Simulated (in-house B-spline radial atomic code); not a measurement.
The outermost shell (largest non-relativistic mean radius) with and without relativity; Dirac values are averaged over j. Computed with a radial B-spline atomic code at the basis-set limit: non-relativistic Hartree-Fock and Dirac-Hartree-Fock, averages of the configuration (point nuclei without relativity, finite nuclei with it).

For ions that NIST doesn't list, the configuration is carried over from the isoelectronic series.

| ion | configuration | outermost shell | radius non-relativistic (bohr) | radius Dirac (bohr) | radius change (%) | level non-relativistic (eV) | level Dirac (eV) | spin-orbit splitting (eV) |
| --- | --- | --- | --- | --- | --- | --- | --- | --- |
| Se+ | [Ar] 3d10 4s2 4p3 | 4p | 2.1406 | 2.1324 | -0.38064 | -20.040 | -20.044 | 0.44811 |
| Rh+ | [Kr] 4d8 | ? | ? | ? | ? | ? | ? | ? |
| Pd+ | [Kr] 4d9 | 4d | 1.426 | 1.4398 | 0.9641 | -21.012 | -20.625 | 0.54706 |
| Cd+ | [Kr] 4d10 5s1 | ? | ? | ? | ? | ? | ? | ? |
| Sb+ | [Kr] 4d10 5s2 5p2 | 5p | 2.7246 | 2.6974 | -0.99836 | -15.680 | -15.716 | 0.72247 |
| Tm+ | [Xe] 4f13 6s1 | 6s | 4.0693 | 3.8048 | -6.5001 | -10.449 | -11.188 | - |
| No+ | [Rn] 5f14 7s1 | 7s | 4.3361 | 3.6073 | -16.807 | -9.836 | -11.919 | - |
| Fl+ | [Rn] 5f14 6d10 7s2 7p1 | 7p | 3.4295 | 3.1717 | -7.5182 | -12.317 | -13.181 | 5.2775 |

Problem. Fill in the row of Rh+.

Solution. outermost shell: 4d; radius non-relativistic (bohr): 1.5075; radius Dirac (bohr): 1.5228; radius change (%): 1.013; level non-relativistic (eV): -19.570; level Dirac (eV): -19.215; spin-orbit splitting (eV): 0.44504.

Problem. Fill in the row of Cd+.

Solution. outermost shell: 5s; radius non-relativistic (bohr): 2.8981; radius Dirac (bohr): 2.7773; radius change (%): -4.1713; level non-relativistic (eV): -14.921; level Dirac (eV): -15.69.

Time and hardware: 16 timed runs behind this took 0.07 to 2.5 s of wall time each (median 0.81 s), on one thread (processor not recorded).
